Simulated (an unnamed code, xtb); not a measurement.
## Relative energy of two structures of CH3AlClGe+

Structure X: a singlet given by its coordinates. Structure Y: a singlet given by its coordinates. Both are isolated ions in the gas phase, relaxed with B3LYP-D3(BJ)/def2-SVP.

X (Å):

| atom | x (Å) | y (Å) | z (Å) |
| --- | --- | --- | --- |
| C | -0.6589 | -0.3456 | 0.5751 |
| Al | 0.4227 | -0.4327 | -1.0423 |
| Cl | 1.8879 | 1.0712 | -0.2456 |
| Ge | -0.0439 | 1.3505 | 1.3925 |
| H | 0.5808 | -0.9967 | -2.4831 |
| H | -0.2266 | -1.1369 | 1.2326 |
| H | -1.7514 | -0.4942 | 0.5710 |

Close contacts (Å): C1–Al2 1.95, C1–Ge4 1.98, Al2–Cl3 2.25, Al2–Ge4 3.05, Cl3–Ge4 2.55, C1–H6 1.12, C1–H7 1.10, Al2–H5 1.56.

Y (Å):

```xyz
7

C     0.1646    0.8569    0.4691
Al    1.2091    1.7407   -2.8104
Cl    2.2614    1.5470   -4.5734
Ge   -0.3828    2.3906   -0.6562
H    -0.3844    0.9250    1.4224
H    -0.0682   -0.1131   -0.0057
H     1.2485    0.8674    0.6834
```

Close contacts (Å): C1–Ge4 1.98, Al2–Cl3 2.06, Al2–Ge4 2.76, C1–H5 1.10, C1–H6 1.10, C1–H7 1.10.

Estimate E(Y) − E(X) at the level CCSD(T)/def2-SVP + ΔMP2/def2-TZVPP.

Calculated at CCSD(T)/def2-SVP + ΔMP2/def2-TZVPP: E(Y) − E(X) = +0.251 eV, so structure X lies lower.

Level by level:

```tsv
level	geometry	E(Y) − E(X) (eV)	departure from the last row (eV)	job, with rough time for the two
GFN2-xTB	GFN2-xTB	+0.021	−0.231	optimisation
HF/STO-3G	GFN2-xTB	+0.431	+0.180	single point, 1.3 s
r2SCAN-D4/def2-SVP	GFN2-xTB	+0.161	−0.091	single point, 6.6 s
B3LYP-D3(BJ)/def2-SVP	B3LYP-D3(BJ)/def2-SVP	+0.230	−0.021	optimisation, 2.1 min
HF/def2-SVP	B3LYP-D3(BJ)/def2-SVP	+0.210	−0.042	part of the CCSD(T) run
MP2/def2-SVP	B3LYP-D3(BJ)/def2-SVP	+0.311	+0.060	part of the CCSD(T) run
CCSD(T)/def2-SVP	B3LYP-D3(BJ)/def2-SVP	+0.207	−0.044	single point
CCSD(T)/def2-SVP + ΔMP2/def2-TZVPP	B3LYP-D3(BJ)/def2-SVP	+0.251		single point, 44 s
```

GFN2-xTB finds them nearly level. The largest departure from CCSD(T)/def2-SVP + ΔMP2/def2-TZVPP is that of GFN2-xTB, 0.231 eV. The last row adds to CCSD(T) the change of the MP2 difference between the two basis sets, here +0.044 eV.

With harmonic frequencies from B3LYP-D3(BJ)/def2-SVP (ideal gas, rigid rotor, one conformer each, 298.15 K, 1 atm): on the last row, ΔE + ΔZPE = +0.346 eV. A mode under 50 cm⁻¹ makes harmonic enthalpies and free energies unreliable, so none is given.

The correlated steps freeze 20 core orbitals; the filled d shell of Ge is correlated, in a basis made for valence electrons. Programs: unnamed code, xtb 6.7.1; the last row on 1 thread of Intel(R) Xeon(R) Platinum 8259CL CPU @ 2.50GHz (Skylake/Cascade Lake) on a shared host.
